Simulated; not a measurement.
Species: Pr2+. Configuration: [Kr] 4d10 4f3 5s2 5p5.5 5f0.5 (fractional occupations, a model configuration). Method: scalar-relativistic Kohn-Sham, PBEsol, spin-polarised, spherical densities, finite nucleus; open shells are filled with parallel spins first (spin-orbit coupling, left out, can overturn this in heavy ions); Fermi nuclear charge, rms radius 4.8919 fm; computed with a radial shooting solver on a logarithmic mesh with Libxc functionals.

Normalised radial functions P(r) = r R(r), r in bohr:

r	5s down
0.0008536	0.0310
0.001002	0.0354
0.001175	0.0405
0.001379	0.0462
0.001619	0.0525
0.0019	0.0596
0.002229	0.0673
0.002616	0.0758
0.00307	0.0850
0.003603	0.0947
0.004228	0.1048
0.004961	0.1151
0.005822	0.1251
0.006832	0.1343
0.008018	0.1420
0.009409	0.1472
0.01104	0.1489
0.01296	0.1457
0.01521	0.1360
0.01784	0.1185
0.02094	0.0918
0.02457	0.0551
0.02884	0.0085
0.03384	-0.0464
0.03971	-0.1058
0.0466	-0.1636
0.05469	-0.2110
0.06418	-0.2372
0.07531	-0.2310
0.08838	-0.1838
0.1037	-0.0933
0.1217	0.0321
0.144	0.1779
0.169	0.2945
0.1983	0.3493
0.2327	0.3097
0.2731	0.1656
0.3204	-0.0580
0.376	-0.2997
0.4413	-0.4764
0.5178	-0.5119
0.6077	-0.3697
0.7131	-0.0730
0.8369	0.3006
0.9821	0.6496
1.152	0.8871
1.352	0.9681
1.587	0.8976
1.863	0.7213
2.186	0.5043
2.565	0.3050
3.01	0.1580
3.532	0.0691
4.145	0.0248
4.864	0.0072
5.708	0.0016
6.699	0.0003
7.861	0.0000
9.225	0.0000
10.83	0.0000
12.7	0.0000
14.91	0.0000
17.5	0.0000
20.53	0.0000

5s down: eigenvalue -54.396 eV, 4 radial nodes at r = 0.0296, 0.117, 0.308, 0.737 bohr, <r> = 1.50 bohr, 90 % of the charge inside 2.16 bohr.

Run time: the calculation behind this took 0.27 s of wall time on one thread (processor not recorded).
